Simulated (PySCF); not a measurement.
A computed series M(NC)3

Computed with PySCF 2.14.0, TPSS, def2-SVP on the ligands, density fitting, scalar-relativistic core potentials, no spin-orbit coupling, vacuum. Each member is relaxed from one template within its symmetry. Distances are means of the shortest metal–ligand contacts, charges and spins Mulliken's; removal energies are rigid, with the ligand's formal charge and no counterpoise, so too large; for an anion taken off a cation in vacuum most of it is the attraction of opposite charges, and multiply charged cations can part far more cheaply with an electron moved from ligand to metal. lcecp potentials hold a fixed number of 4f electrons in the core, out of states, spins and gaps. Ligands: NC cyanide bound by N.

```json
{"metal": "Ce", "basis on the metal": "lcecp-1-SVP with ECP47", "point group": "D3h", "M–NC (Å)": "2.328", "charge on M (e)": "1.41", "removal of one NC (eV)": "8.48", "unstable modes (below −25 cm⁻¹)": "not given"}
{"metal": "Er", "basis on the metal": "lcecp-1-SVP with ECP57", "point group": "D3h", "M–NC (Å)": "2.184", "charge on M (e)": "1.30", "removal of one NC (eV)": "9.09", "unstable modes (below −25 cm⁻¹)": "not given"}
```

What does the calculation give for Nd, lcecp-1-SVP with ECP49?

point group: D3h, M–NC (Å): 2.277, charge on M (e): 1.34, removal of one NC (eV): 8.64, unstable modes (below −25 cm⁻¹): not given.
```xyz
7

Nd    0.0000    0.0000    0.0000
N     2.2768    0.0000    0.0000
C     3.4744    0.0000    0.0000
N    -1.1384    1.9718    0.0000
C    -1.7372    3.0089    0.0000
N    -1.1384   -1.9718    0.0000
C    -1.7372   -3.0089    0.0000
```

From Ce to Er the M–NC distance shrinks by 0.14 Å, the lanthanide contraction, and the energy to remove one NC rises by 0.60 eV.

One start shape was tried for each, so a minimum needn't be the lowest isomer.

Cost: 9 timed runs behind this (inputs of 7 atoms) took 2.8 to 47 s of wall time each (median 32 s), on 2 threads of Arm Neoverse V1 or Arm Neoverse V2. The hosts were shared with other jobs, which can slow a run.
